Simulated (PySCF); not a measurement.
## No⁷⁹⁺: ionisation energy

No⁷⁹⁺ [Ar] 3d5 (6S) → No⁸⁰⁺ [Ar] 3d4 (5D), as a difference of total energies. All numbers are calculated (PySCF 2.14, the non-relativistic Hamiltonian (point nucleus), in an uncontracted even-tempered set (16 s from 28 bohr⁻², ratio 2.5; 10 p from 37 bohr⁻², ratio 2.5; 7 d from 37 bohr⁻², ratio 2.5; 4 f from 140 bohr⁻², ratio 2.7; 3 g from 200 bohr⁻², ratio 2.7)). Correlated levels: outer shells: [Ne] frozen; virtual orbitals above 40 to 60 times the deepest correlated orbital energy dropped. The calculations carry no spin-orbit coupling.

```tsv
method	ionisation energy (eV)
UHF	10711.4
LDA	10703.7
PBE	10703.4
PBE0	10705.9
r2SCAN	10707.0
TPSS	10701.9
B2PLYP	10707.7
MP2 (outer shells)	10710.7
SCS-MP2 (outer shells)	10709.9
```

Spin-orbit coupling is strong in these open shells (close to jj coupling). The scalar numbers leave it out and a first-order estimate fails, so it can dominate the gap to the real levels.

All relativistic terms are absent from these numbers, so their closeness to the reference says little about the methods.

For comparison: 10660 ± 140 eV (theoretical estimate listed by NIST; NIST Atomic Spectra Database, ionization energies).
